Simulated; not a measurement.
Bk4+, configuration [Rn] 5f7.

Method: scalar-relativistic Kohn-Sham, PBE, spin-unpolarised, spherical densities, finite nucleus; Fermi nuclear charge, rms radius 5.82 fm (estimated from 0.836 A^(1/3) + 0.57 fm); computed with a radial shooting solver on a logarithmic mesh with Libxc functionals.

Energy parts (eV):
| part | energy |
|---|---|
| total | -871990.83 |
| kinetic | 1048679.14 |
| electron-nucleus | -2224428.32 |
| Hartree | 317858.97 |
| exchange-correlation | -14100.61 |

Orbitals (lengths in bohr, moments of r in powers of bohr; <r^-3> diverges for s and p1/2):
[
 {"orbital": "1s", "occ.": "2", "eigenvalue (eV)": "-132104.7", "<1/r>": "135.3", "<r^-3>": "-"},
 {"orbital": "2s", "occ.": "2", "eigenvalue (eV)": "-25253.97", "<1/r>": "31.93", "<r^-3>": "-"},
 {"orbital": "2p", "occ.": "6", "eigenvalue (eV)": "-20587.54", "<1/r>": "25.86", "<r^-3>": "59690"},
 {"orbital": "3s", "occ.": "2", "eigenvalue (eV)": "-6518.884", "<1/r>": "11.71", "<r^-3>": "-"},
 {"orbital": "3p", "occ.": "6", "eigenvalue (eV)": "-5239.125", "<1/r>": "10.02", "<r^-3>": "14780"},
 {"orbital": "3d", "occ.": "10", "eigenvalue (eV)": "-4215.426", "<1/r>": "9.236", "<r^-3>": "1561"},
 {"orbital": "4s", "occ.": "2", "eigenvalue (eV)": "-1745.719", "<1/r>": "5.128", "<r^-3>": "-"},
 {"orbital": "4p", "occ.": "6", "eigenvalue (eV)": "-1328.399", "<1/r>": "4.448", "<r^-3>": "3999"},
 {"orbital": "4d", "occ.": "10", "eigenvalue (eV)": "-938.8131", "<1/r>": "4.016", "<r^-3>": "389.0"},
 {"orbital": "4f", "occ.": "14", "eigenvalue (eV)": "-537.4404", "<1/r>": "3.678", "<r^-3>": "88.91"},
 {"orbital": "5s", "occ.": "2", "eigenvalue (eV)": "-431.7593", "<1/r>": "2.356", "<r^-3>": "-"},
 {"orbital": "5p", "occ.": "6", "eigenvalue (eV)": "-299.2061", "<1/r>": "2.017", "<r^-3>": "1007"},
 {"orbital": "5d", "occ.": "10", "eigenvalue (eV)": "-167.7564", "<1/r>": "1.693", "<r^-3>": "82.02"},
 {"orbital": "6s", "occ.": "2", "eigenvalue (eV)": "-97.3298", "<1/r>": "1.023", "<r^-3>": "-"},
 {"orbital": "6p", "occ.": "6", "eigenvalue (eV)": "-64.3885", "<1/r>": "0.8202", "<r^-3>": "175.0"},
 {"orbital": "5f", "occ.": "7", "eigenvalue (eV)": "-47.5757", "<1/r>": "1.180", "<r^-3>": "10.14"},
 {"orbital": "6d", "occ.": "0", "eigenvalue (eV)": "-34.5573", "<1/r>": "0.5802", "<r^-3>": "9.197"},
 {"orbital": "7s", "occ.": "0", "eigenvalue (eV)": "-32.8616", "<1/r>": "0.4516", "<r^-3>": "-"}
]

The highest occupied level is 5f at -47.576 eV. For comparison, the ionisation energy in NIST's Atomic Spectra Database is 56 eV (theoretical). In exact Kohn-Sham theory the highest level is minus the ionisation energy, but local and semilocal functionals leave it too shallow, through self-interaction and a potential that decays too fast; potentials with the right tail come closer. The density falls to 0.001 e/bohr^3 at r = 3.25 bohr. The electron density at the nucleus is 1.055e+07 e/bohr^3 (large components only). Summed over all electrons, <r^2> = 45.81 bohr^2, which gives a Langevin (diamagnetic) susceptibility term of -36.3 x 10^-6 cm^3/mol.

Run on one thread of a shared host, so times are rough (Arm Neoverse N1): 0.24 s of CPU time, 0.24 s wall, 15 iterations on 2266 mesh points.

Beside tabulated values, note that spin-unpolarised runs miss the spin-polarisation part of the exchange energy of open shells, and scalar-relativistic runs lack spin-orbit coupling.
